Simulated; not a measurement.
Reactions of `[F][Al]([F])[I]`.

Program: an electronic-structure code. Geometries: PBE0-D4/def2-TZVP. ΔE: electronic, gas phase. CCSD(T)/CBS is the MP2 limit (def2-TZVPP, def2-QZVPP) plus CCSD(T) − MP2 in def2-TZVPP, frozen cores. This one scheme is used for every species. Functionals use def2-TZVPP. def2 core potentials past Kr. For Br, I outer-core shells are correlated without core-valence functions, which leaves a few kJ/mol of doubt a bond. Scalar relativity is left out up to krypton. One conformer a species, not always the lowest. Close contacts that the SMILES don't draw, and that count in the energies: H···Al 1.92 Å in `B[S][Al]([F])[F]`.

| reaction | MP2/CBS(def2) (kcal/mol) | PBE0-D4 (kcal/mol) |
| --- | --- | --- |
| `[F][Al]([F])[I]` + `CNC(C)C` → `CC(C)[NH][Al]([F])[F]` + `CI` | 5.9 | 7.3 |
| `[F][Al]([F])[I]` + `C#CCOCC` → `[CH3][Al]([F])[I]` + `C#CCOCF` | 46.5 | 40.4 |
| `[F][Al]([F])[I]` + HCl → `[F][Al]([F])[Cl]` + HI | -0.8 | -1.6 |
| `[F][Al]([F])[I]` + `CC(F)[SiH3]` → `[CH3][Al]([F])[I]` + `FC(F)[SiH3]` | 50.4 | 44.0 |
| `[F][Al]([F])[I]` + `CC(=N)CBr` → `[F][Al]([F])[Br]` + `CC(=N)CI` | -5.8 | -4.3 |
| `[F][Al]([F])[I]` + `BC#N` → `N#[C][Al]([F])[F]` + `BI` | 14.6 | 15.8 |
| `[F][Al]([F])[I]` + `N[SiH2][SiH3]` → `[F][Al]([F])[SiH3]` + `N[SiH2]I` | 6.6 | 5.7 |
| `[F][Al]([F])[I]` + `BS` → `B[S][Al]([F])[F]` + HI | 9.7 | 8.2 |

Problem. Give the CCSD(T)/CBS values in the same order. (Estimate.)

Solution. The program gave: 5.6, 44.4, -1.8, 48.3, -5.7, 14.2, 6.5, 8.8 kcal/mol.

Largest T1 diagnostic: 0.015, for `B[S][Al]([F])[F]`.

Wall times of runs on species here (2 to 16 atoms): PBE0-D4/def2-TZVPP single point (23 runs), 0.2 to 7.5 s each on 2 to 4 threads, plus one NVIDIA H100 GPU for one of the runs; PBE0-D4/def2-TZVP vibrational analysis (19 runs), 1.5 s to 3.5 min each on 2 to 4 threads. They ran on various AMD EPYC, Arm Neoverse and Intel Xeon processors (where recorded). Some hosts and some GPUs were shared with other jobs. The program was a development build.
